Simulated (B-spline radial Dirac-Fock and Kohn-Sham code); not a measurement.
Calculated with a B-spline atomic structure program, using relaxed Dirac-Fock hole states (ΔSCF) with Breit and QED corrections and a finite nucleus. Free atoms and ions in their tabulated ground configurations, energies from the vacuum level.

Q: Order these levels by binding energy, lowest first.
A. Rh⁺ 3p3/2
B. Mt⁴⁺ 5p3/2
C. Pr⁵⁺ 4p3/2
D. Es⁺ 5p1/2
E. Np⁺ 4f7/2
F. La⁺ 4p1/2

A: F (238.0 eV), C (309.5 eV), D (369.0 eV), E (416.8 eV), B (468.3 eV), A (516.2 eV).

Q: Order these levels by binding energy, lowest first.
A. Ta⁶⁺ 4d3/2
B. Ra⁷⁺ 4f7/2
C. Bh²⁺ 5d5/2
D. Rn⁴⁺ 4f5/2
E. Dy²⁺ 4p3/2
F. Ra⁺ 4f7/2

A: C (235.9 eV), D (282.7 eV), F (293.0 eV), E (320.2 eV), A (339.3 eV), B (371.0 eV).
